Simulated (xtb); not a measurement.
CH₃, charge +1, singlet, geometry from GFN2-xTB (a state made from the parent by changing its charge); GFN0-xTB run with xtb.

Here is a job for xtb.
```
$ xtb mol.xyz --gfn 0 --chrg 1 --ohess --json

# file mol.xyz
4

C      0.00000000     0.00000000     0.00000000
H     -0.02919909     1.10223453    -0.00753304
H      0.96917603    -0.52580274     0.00772045
H     -0.93997694    -0.57643180    -0.00018741
```

### Question
What does xtb print? Leave out banner, timings and long lists.

### Answer

```
   ID    Z sym.   atoms
    1    6 C      1
    2    1 H      2-4

           -------------------------------------------------
          |                Calculation Setup                |
           -------------------------------------------------

           -------------------------------------------------
          |                 G F N 0 - x T B                 |
           -------------------------------------------------

          ...................................................
          :                      SETUP                      :
          :.................................................:
          :  # basis functions                  10          :
          :  # atomic orbitals                  10          :
          :  # shells                            8          :
          :  # electrons                         6          :
          :  electronic temp.          300.0000000     K    :
          :  accuracy                    1.0000000          :
          :  -> integral cutoff          0.2500000E+02      :
          :  -> integral neglect         0.1000000E-07      :
          ...................................................

         :::::::::::::::::::::::::::::::::::::::::::::::::::::
         ::                     SUMMARY                     ::
         :::::::::::::::::::::::::::::::::::::::::::::::::::::
         :: total energy              -1.902032825521 Eh    ::
         :: gradient norm              0.012267888391 Eh/a0 ::
         :: HOMO-LUMO gap              4.384510615008 eV    ::
         ::.................................................::
         :: H0 energy                 -3.394060236693 Eh    ::
         :: repulsion energy           0.051617501074 Eh    ::
         :: electrostat energy         1.440517329642 Eh    ::
         :: -> Gsolv                   0.000000000000 Eh    ::
         ::    -> Gsasa                0.000000000000 Eh    ::
         ::    -> Gshift               0.000000000000 Eh    ::
         :: dispersion energy         -0.000107419543 Eh    ::
         :: short-range corr.          0.000000000000 Eh    ::
         :: add. restraining           0.000000000000 Eh    ::
         :: total charge               1.000000000000 e     ::
         :::::::::::::::::::::::::::::::::::::::::::::::::::::

      -----------------------------------------------------------
     |                   =====================                   |
     |                        A N C O P T                        |
     |                   =====================                   |
     |               Approximate Normal Coordinate               |
     |                Rational Function Optimizer                |
      -----------------------------------------------------------
      -----------------------------------------------------------
     |                   =====================                   |
     |                        A N C O P T                        |
     |                   =====================                   |
     |               Approximate Normal Coordinate               |
     |                Rational Function Optimizer                |
      -----------------------------------------------------------

          ...................................................
          :                      SETUP                      :
          :.................................................:
          :   optimization level            normal          :
          :   max. optcycles                   200          :
          :   ANC micro-cycles                  20          :
          :   degrees of freedom                 6          :
          :.................................................:
          :   RF solver                   davidson          :
          :   write xtbopt.log                true          :
          :   linear?                        false          :
          :   energy convergence         0.5000000E-05 Eh   :
[...]
 * total energy  :    -1.9020328 Eh     change        0.0000000E+00 Eh
 * total energy  :    -1.9022529 Eh     change       -0.2200674E-03 Eh
 * total energy  :    -1.9022594 Eh     change       -0.6482974E-05 Eh
 * total energy  :    -1.9022594 Eh     change       -0.7583072E-08 Eh
   *** GEOMETRY OPTIMIZATION CONVERGED AFTER 4 ITERATIONS ***
         :: total energy              -1.902259383495 Eh    ::
[...]
eigval :       -0.00    -0.00    -0.00    -0.00     0.00     0.00
eigval :     1228.54  1451.13  1451.16  3027.87  3083.43  3083.46
 reduced masses (amu)
   1:  1.86   2:  1.64   3:  2.05   4:  8.82   5:  8.64   6:  9.40   7:  3.22   8:  2.13
   9:  2.13  10:  1.01  11:  2.10  12:  2.10
 IR intensities (km·mol⁻¹)
   1:  6.29   2:  4.67   3:  7.72   4: 57.62   5: 56.31   6: 61.92   7:531.12   8:121.86
   9:121.86  10:  0.00  11:210.30  12:210.29
 Raman intensities (Ä⁴*amu⁻¹)
   1:  0.00   2:  0.00   3:  0.00   4:  0.00   5:  0.00   6:  0.00   7:  0.00   8:  0.00
   9:  0.00  10:  0.00  11:  0.00  12:  0.00
 output can be read by thermo (or use thermo option).
 writing <g98.out> molden fake output.
 recommended (thermochemical) frequency scaling factor: 1.0
           -------------------------------------------------
          |             Thermodynamic Functions             |
           -------------------------------------------------

d3h symmetry found (for desy threshold:  0.10E+00) used in thermo

          ...................................................
          :                      SETUP                      :
          :.................................................:
          :  # frequencies                           6      :
          :  # imaginary freq.                       0      :
          :  linear?                             false      :
          :  only rotor calc.                    false      :
          :  symmetry                              d3h      :
          :  rotational number                       6      :
          :  scaling factor                  1.0000000      :
          :  rotor cutoff                   50.0000000 cm⁻¹ :
          :  imag. cutoff                  -20.0000000 cm⁻¹ :
          :.................................................:

    mode    ω/cm⁻¹     T·S(HO)/kcal·mol⁻¹    T·S(FR)/kcal·mol⁻¹   T·S(vib)
   ------------------------------------------------------------------------
   ------------------------------------------------------------------------

   temp. (K)  partition function   enthalpy   heat capacity  entropy
                                   cal/mol     cal/K/mol   cal/K/mol   J/K/mol
 298.15  VIB   1.00                   16.940      0.365      0.066
         ROT   43.5                  888.752      2.981     10.480
         INT   43.7                  905.692      3.346     10.546
         TR   0.564E+26             1481.254      4.968     34.055
         TOT                        2386.9462     8.3141    44.6001   186.6068

       T/K    H(0)-H(T)+PV         H(T)/Eh          T*S/Eh         G(T)/Eh
   ------------------------------------------------------------------------
    298.15    0.380384E-02    0.341618E-01    0.211909E-01    0.129708E-01
   ------------------------------------------------------------------------

         :::::::::::::::::::::::::::::::::::::::::::::::::::::
         ::                  THERMODYNAMIC                  ::
         :::::::::::::::::::::::::::::::::::::::::::::::::::::
         :: total free energy          -1.889288555368 Eh   ::
         ::.................................................::
         :: total energy               -1.902259383495 Eh   ::
         :: zero point energy           0.030357930081 Eh   ::
         :: G(RRHO) w/o ZPVE           -0.017387101953 Eh   ::
         :: G(RRHO) contrib.            0.012970828128 Eh   ::
         :::::::::::::::::::::::::::::::::::::::::::::::::::::

optimized geometry written to: xtbopt.xyz

           -------------------------------------------------
          | TOTAL ENERGY               -1.902259383495 Eh   |
          | TOTAL ENTHALPY             -1.868097612598 Eh   |
          | TOTAL FREE ENERGY          -1.889288555368 Eh   |
          | GRADIENT NORM               0.000043149124 Eh/α |
          | HOMO-LUMO GAP               4.403327328358 eV   |
           -------------------------------------------------

normal termination of xtb
```
